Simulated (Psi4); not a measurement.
H$_{4}$AlF$_{2}$N (SMILES N.[F][AlH][F]), singlet, geometry from GFN2-xTB (such geometries of metal compounds can be far from the true shape); DLPNO-MP2/def2-SVP in Psi4.

Psi4 was given this input:
```
memory 2 GB

molecule {
0 1
Al    0.09171219   -0.31035374    0.44498568
H     1.02248194   -1.35229610    1.00492044
F     0.24905392    1.23259678    1.03723426
F    -1.40038199   -0.83196859   -0.06273867
N     0.78823692    0.14666569   -1.45726056
H     0.76890504   -0.64446973   -2.09378347
H     1.72131898    0.54764743   -1.45863932
H     0.13932982    0.85140346   -1.80694784
}

set {
  basis def2-svp
  freeze_core true
}

energy('dlpno-mp2')
print_variables()
```

Task: Write the output that Psi4 gives for this input, abridged.

Result: 
```
    SCF Algorithm Type (re)set to DF.

   => Loading Basis Set <=

    Name: DEF2-SVP
    Role: ORBITAL
    Keyword: BASIS

         ---------------------------------------------------------
                                   SCF
               by Justin Turney, Rob Parrish, Andy Simmonett
                          and Daniel G. A. Smith
                              RHF Reference
         ---------------------------------------------------------

  ==> Geometry <==

    Molecular point group: c1
    Full point group: C1

    Geometry (in Angstrom), charge = 0, multiplicity = 1:

       Center              X                  Y                   Z               Mass
    ------------   -----------------  -----------------  -----------------  -----------------
         AL           0.148095186652    -0.318651901040     0.376013032548    26.981538530000
         H            1.078864936652    -1.360594261040     0.935947792548     1.007825032230
         F            0.305436916652     1.224298618960     0.968261612548    18.998403162730
         F           -1.343998993348    -0.840266751040    -0.131711317452    18.998403162730
         N            0.844619916652     0.138367528960    -1.526233207452    14.003074004430
         H            0.825288036652    -0.652767891040    -2.162756117452     1.007825032230
         H            1.777701976652     0.539349268960    -1.527611967452     1.007825032230
         H            0.195712816652     0.843105298960    -1.875920487452     1.007825032230

  Running in c1 symmetry.

  Rotational constants: A =      0.19416  B =      0.18005  C =      0.11120 [cm^-1]
  Rotational constants: A =   5820.74551  B =   5397.77903  C =   3333.55411 [MHz]
  Nuclear repulsion =  175.544696320355030

  Charge       = 0
  Multiplicity = 1
  Electrons    = 42
  Nalpha       = 21
  Nbeta        = 21

  ==> Algorithm <==

  SCF Algorithm Type is DF.
  DIIS enabled.
  MOM disabled.
  Fractional occupation disabled.
  Guess Type is SAD.
  Energy threshold   = 1.00e-08
  Density threshold  = 1.00e-08
  Integral threshold = 1.00e-12

  ==> Primary Basis <==

  Basis Set: DEF2-SVP
    Blend: DEF2-SVP
    Number of shells: 38
    Number of basis functions: 80
    Number of Cartesian functions: 84
    Spherical Harmonics?: true
    Max angular momentum: 2

   => Loading Basis Set <=

    Name: (DEF2-SVP AUX)
    Role: JKFIT
    Keyword: DF_BASIS_SCF

  ==> Integral Setup <==

[...]
  @DF-RHF Final Energy:  -497.48992394673655
    Total Energy =                       -497.4899239467365533
[...]

    Boys Localizer converged.

  ==> Forming Local MO Domains <==

    Auxiliary BFs per Local MO:
      Average =  130 AUX BFs (3 atoms)
      Min     =   90 AUX BFs (2 atoms)
      Max     =  262 AUX BFs (8 atoms)

    Projected AOs per Local MO:
      Average =   78 PAOs (7 atoms)
      Min     =   75 PAOs (7 atoms)
      Max     =   80 PAOs (8 atoms)

    Local MOs per Local MO:
      Average =   13 LMOs
      Min     =   13 LMOs
      Max     =   13 LMOs

    Screened 0 of 169 LMO pairs (0.00 %)
             0 pairs met overlap criteria
             13 pairs met energy criteria

    Screened LMO pair energy =  0.000000000000

  ==> Merging LMO Domains into LMO Pair Domains <==

    Auxiliary BFs per Local MO pair:
      Average =  188 AUX BFs (5 atoms)
      Min     =   90 AUX BFs (2 atoms)
      Max     =  262 AUX BFs (8 atoms)

    Local MOs per Local MO pair:
      Average =   13 LMOs
      Min     =   13 LMOs
      Max     =   13 LMOs

    Projected AOs per Local MO pair:
      Average =   79 PAOs (7 atoms)
      Min     =   75 PAOs (7 atoms)
      Max     =   80 PAOs (8 atoms)

    Coefficient sparsity in AO -> LMO transform:   0.00 %
    Coefficient sparsity in AO -> PAO transform:   0.00 %
    Coefficient sparsity in combined transforms:   0.00 %

    Storing transformed LMO/PAO integrals in sparse format.

  ==> Transforming 3-Index Integrals to LMO/PAO basis <==

  ==> Forming Pair Natural Orbitals <==

    Natural Orbitals per Local MO pair:
      Avg:  22 NOs
      Min:  14 NOs
      Max:  36 NOs

    PNO truncation energy = -0.000028738335

  ==> Local MP2 <==

    E_CONVERGENCE = 1.00e-06
    R_CONVERGENCE = 1.00e-06

                     Corr. Energy    Delta E     Max R
  @LMP2 iter   0:  -0.618987313031 -6.190e-01  1.195e-03
  @LMP2 iter   1:  -0.625059394966 -6.072e-03  3.448e-04
  @LMP2 iter   2:  -0.625280952877 -2.216e-04  7.057e-05
  @LMP2 iter   3:  -0.625297517146 -1.656e-05  1.791e-05
  @LMP2 iter   4:  -0.625298312886 -7.957e-07  2.372e-06
  @LMP2 iter   5:  -0.625298333072 -2.019e-08  5.769e-07

  Total DLPNO-MP2 Correlation Energy:  -0.625327071407
    MP2 Correlation Energy:            -0.625298333072
    LMO Truncation Correction:          0.000000000000
    PNO Truncation Correction:         -0.000028738335

  Variable Map:
  ----------------------------------------------------------------------------
[...]
  Array Variable Map:
  ----------------------------------------------------------------------------
[...]
[...]
```
